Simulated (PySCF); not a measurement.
## A series of derivatives of [SiH3][SiH2][SiH2][SiH3]

Parent skeleton `[SiH3:1][SiH2:2][SiH2:3][SiH3:4]`; one hydrogen on atom 2 is replaced by X. Hydrogens on one atom are averaged.

[PySCF 2.14.0 with density-fitted response routines: GFN2-xTB structure; shielding tensors at PBE0/pcSseg-1 (GIAO); non-relativistic Hamiltonian; isolated molecule; one conformer; equivalent nuclei averaged]

δ = σ(ref) − σ, references computed at the same level: TMS for 29Si, 1H.

Parent (X = H): Si1 -117.1, Si2 -127.6, Si3 -127.6, Si4 -117.1, H(Si1) 3.50, H(Si2) 3.51, H(Si3) 3.51, H(Si4) 3.50 ppm. Effects are Δδ = δ(X) − δ(H), positive for deshielding.

Known members:
| X | Si1 | Si2 | Si3 | Si4 | H(Si1) | H(Si2) | H(Si3) | H(Si4) |
| --- | --- | --- | --- | --- | --- | --- | --- | --- |
| OCOCH3 | +6.4 | +119.2 | +7.2 | +9.1 | +0.09 | +1.92 | +0.17 | +0.07 |
| OCH3 | -11.7 | +122.4 | +4.1 | +1.8 | -0.02 | +2.31 | -0.17 | +0.08 |
| cBu | +0.6 | +60.0 | -9.0 | +6.4 | -0.07 | +0.53 | -0.10 | +0.16 |
| NHCH3 | -0.6 | +80.1 | -5.1 | -7.0 | -0.10 | +1.94 | +0.09 | -0.13 |

Four more derivatives gave (Δδ, ppm):
| compound | Si1 | Si2 | Si3 | Si4 | H(Si1) | H(Si2) | H(Si3) | H(Si4) |
| --- | --- | --- | --- | --- | --- | --- | --- | --- |
| 1 | +12.4 | +40.7 | +9.2 | +6.8 | +0.21 | +1.23 | +0.05 | +0.34 |
| 2 | -13.5 | +100.3 | +0.5 | +1.5 | -0.11 | +1.85 | -0.13 | +0.05 |
| 3 | +4.9 | +47.3 | +1.6 | +6.9 | +0.05 | +0.55 | -0.04 | -0.03 |
| 4 | +7.2 | +79.5 | -4.4 | +3.3 | +0.17 | +1.29 | -0.09 | +0.12 |

Their substituents are CH2OCH3, COCF3, NMe2, SCH3. Which is which?

Results:

1: X = COCF3 (O=C([Si@H]([SiH3])[SiH2][SiH3])C(F)(F)F); 2: X = NMe2 (CN(C)[Si@H]([SiH3])[SiH2][SiH3]); 3: X = CH2OCH3 (COC[Si@@H]([SiH3])[SiH2][SiH3]); 4: X = SCH3 (CS[Si@@H]([SiH3])[SiH2][SiH3]).

Timing: 9 timed runs behind this (PBE0/pcSseg-1 NMR shielding; inputs of 14 to 24 atoms) needed 11 s to 1.9 min of wall time each (median 79 s), on one thread of Arm Neoverse N1 or Arm Neoverse V1 (where recorded). Some hosts were shared with other jobs.
